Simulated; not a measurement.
Cl₃Si, charge +1, singlet, geometry from GFN2-xTB (a state made from the parent by changing its charge), atoms displaced at random by about 0.03 Å a coordinate; B3LYP/6-31G, gradient.

Input for the program:
Input:
```yaml
crystal:
  periodic: [false, false, false]
  atoms:
    - {symbol: Cl, position_ang: [1.92368101, -0.46890868, -0.03732188]}
    - {symbol: Si, position_ang: [-0.03298565, -0.00434020, -0.00579392]}
    - {symbol: Cl, position_ang: [-1.32247069, -1.44116340, 0.01183131]}
    - {symbol: Cl, position_ang: [-0.61508738, 1.82053701, 0.03231700]}
basis:
  gaussian:
    orbitals: 6-31G
hamiltonian:
  xc: b3lyp
total_charge: 1
output: {forces: true}
```

Question: What does the program print? Leave out banner, timings and long lists.

Answer: 
```
Functional definition: B3LYP
560 factors; integrals over basis functions are off by at most 8.6e-5 eV
mean field evaluation 1: about -45432.1923 eV, gradient 3.0e1 eV
mean field evaluation 2: about -45429.1077 eV, gradient 4.4e1 eV
mean field evaluation 4: about -45435.2523 eV, gradient 1.3e0 eV
mean field evaluation 8: about -45435.2578 eV, gradient 1.2e-2 eV
mean field -45435.25776980 eV, -1669.7149259164 hartree, gradient 6.0e-5 eV, S^2 0.000000; 0 other end points of the search recorded, 0 dependent functions left out
the calculation of the forces begins
reference -45435.25798868 eV, -1669.7149339602 hartree; 32, 32 occupied and 20, 20 virtual orbitals, 560 factors
Total energy: -45435.25798868 eV, -1669.7149339602 hartree
Atom 0 at     1.923681    -0.468909    -0.037322 Å, force     1.800401    -0.355286    -0.040883 eV/Å
Atom 1 at    -0.032986    -0.004340    -0.005794 Å, force     2.422988    -1.015939    -0.064540 eV/Å
Atom 2 at    -1.322471    -1.441163     0.011831 Å, force    -2.853387    -3.190186     0.025313 eV/Å
Atom 3 at    -0.615087     1.820537     0.032317 Å, force    -1.370002     4.561411     0.080110 eV/Å
Dipole moment:    -0.067891     0.043383    -0.004299 e Å
```
